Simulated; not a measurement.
All-electron atom: Hs I in [Rn] 5f14 6d6 7s2. All-electron calculation, scalar-relativistic Kohn-Sham, r2SCAN, spin-polarised, spherical densities, finite nucleus; open shells are filled with parallel spins first (spin-orbit coupling, left out, can overturn this in heavy ions); meta-GGA in the generalised Kohn-Sham scheme; Fermi nuclear charge, rms radius 5.97 fm (estimated from 0.836 A^(1/3) + 0.57 fm). Program: a radial shooting solver on a logarithmic mesh with Libxc functionals. Some entries of the table are withheld. Estimate them.

| orbital | occ. | eigenvalue (Ry) | r(max) (bohr) | <1/r> (bohr^-1) |
|---|---|---|---|---|
| 1s down | 1 | -12810.88 | 0.005801 | 170.6 |
| 1s up | 1 | -12810.88 | 0.005801 | 170.6 |
| 2s up | 1 | -2564.779 | 0.03681 | 40.33 |
| 2s down | 1 | -2564.768 | 0.03681 | 40.33 |
| 2p up | 3 | -1975.866 | 0.03346 | 29.85 |
| 2p down | 3 | -1975.856 | 0.03346 | 29.85 |
| 3s up | 1 | -681.3014 | 0.1059 | 14.51 |
| 3s down | 1 | -681.3002 | 0.1059 | 14.51 |
| 3p up | 3 | -522.8939 | 0.1132 | 11.66 |
| 3p down | 3 | -522.8924 | 0.1132 | 11.66 |
| 3d up | 5 | -418.7793 | 0.09364 | 10.55 |
| 3d down | 5 | -418.7730 | 0.09364 | 10.55 |
| 4s up | 1 | -190.8199 | 0.2348 | 6.351 |
| 4s down | 1 | -190.8130 | 0.2348 | 6.350 |
| 4p up | 3 | -139.3722 | 0.2595 | 5.277 |
| 4p down | 3 | -139.3676 | 0.2595 | 5.277 |
| 4d up | 5 | -99.53034 | 0.2621 | 4.731 |
| 4d down | 5 | -99.52363 | 0.2621 | 4.731 |
| 4f up | 7 | -61.46192 | 0.2222 | 4.375 |
| 4f down | 7 | -61.45475 | 0.2223 | 4.375 |
| 5s up | 1 | -47.36062 | 0.4718 | 2.971 |
| 5s down | 1 | -47.33800 | 0.4718 | 2.971 |
| 5p up | 3 | -30.57362 | 0.5351 | 2.469 |
| 5p down | 3 | -30.55573 | 0.5352 | 2.468 |
| 5d up | 5 | -16.32507 | 0.5902 | 2.101 |
| 5d down | 5 | -16.31084 | 0.5903 | 2.101 |
| 6s up | 1 | -7.83333 | 0.9568 | 1.311 |
| 6s down | 1 | -7.76254 | 0.9541 | 1.323 |
| 6p up | 3 | -3.61663 | 1.165 | 0.9998 |
| 6p down | 3 | -3.44988 | 1.156 | 1.016 |
| 5f up | 7 | -3.21369 | (1) | 1.626 |
| 5f down | 7 | -3.18046 | (2) | 1.633 |
| 7s up | 1 | -0.64730 | 2.323 | 0.4715 |
| 7s down | 1 | -0.49496 | 2.437 | 0.4316 |
| 6d up | 5 | -0.47103 | 1.593 | 0.6348 |
| 6d down | 1 | -0.25965 | 1.584 | 0.6114 |

Answer. 
(1) 5f up r(max) (bohr): 0.6686
(2) 5f down r(max) (bohr): 0.6683

The calculation behind this took 0.44 s of wall time on one thread of Arm Neoverse N1. The host was shared, so the time is rough.
